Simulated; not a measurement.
Reaction (formal exchange of groups at a B–C bond): `CBC(C)=S` + `[CH3][AlH2]` → `CB[CH2][AlH2]` + `CC=S`

Program: an electronic-structure code. Geometries: PBE0-D4/def2-TZVP. ΔE: electronic, gas phase. CCSD(T)/CBS adds triple-zeta CCSD(T) − MP2 to the extrapolated MP2 energy (def2 sets, frozen cores). This one scheme is used for every species. DFT in def2-TZVPP. B3LYP here is the variant with VWN-RPA as its local correlation; programs differ in this. One conformer a species, not always the lowest. Close contacts that the SMILES don't draw, and that count in the energies: S···B 2.24 Å in `CBC(C)=S`.

(1) Is it downhill or uphill in electronic energy at CCSD(T)/CBS, and by how much? (Best estimate.)

(2) What do these levels give: PBE-D4, ωB97X-V, ωB97M-V, PBE, B3LYP, HF/def2-TZVPP, MP2/def2-TZVPP, SCS-MP2/def2-TZVPP, CCSD/def2-TZVPP, HF/def2-QZVPP, MP2/def2-QZVPP, CCSD/CBS(def2)? (Best estimate.)

Largest T1 diagnostic among the species: 0.018.

Results:

(1) Computed: Downhill: ΔE = -0.09 eV.

(2) The calculation gave: PBE-D4 0.08, ωB97X-V -0.09, ωB97M-V -0.07, PBE 0.06, B3LYP -0.07, HF/def2-TZVPP -0.26, MP2/def2-TZVPP -0.04, SCS-MP2/def2-TZVPP -0.11, CCSD/def2-TZVPP -0.14, HF/def2-QZVPP -0.26, MP2/def2-QZVPP -0.04, CCSD/CBS(def2) -0.14 eV.

In def2-TZVPP, CCSD(T) changes the Hartree–Fock value by +0.16 eV (the triples alone add +0.05 eV) and MP2 changes it by +0.21 eV. From PBE to PBE0 (25 % exact exchange), in def2-TZVPP and without D4, ΔE moves by −0.07 eV.

Wall-clock times of runs on species here (7 to 12 atoms): PBE-D4/def2-TZVPP single point (4 runs), 1 to 3 s each on 2 to 4 threads; wB97X-V/def2-TZVPP single point (4 runs), 2.8 to 8.5 s each on 2 to 4 threads; MP2/def2-QZVPP single point (3 runs), 7 to 26 s each on 2 to 4 threads; CCSD(T)/def2-QZVPP single point, 6.2 min on 2 threads. They ran on AMD EPYC 7B13 or Arm Neoverse V1 (where recorded). Some hosts were shared, so the times are rough. The program was a development build.
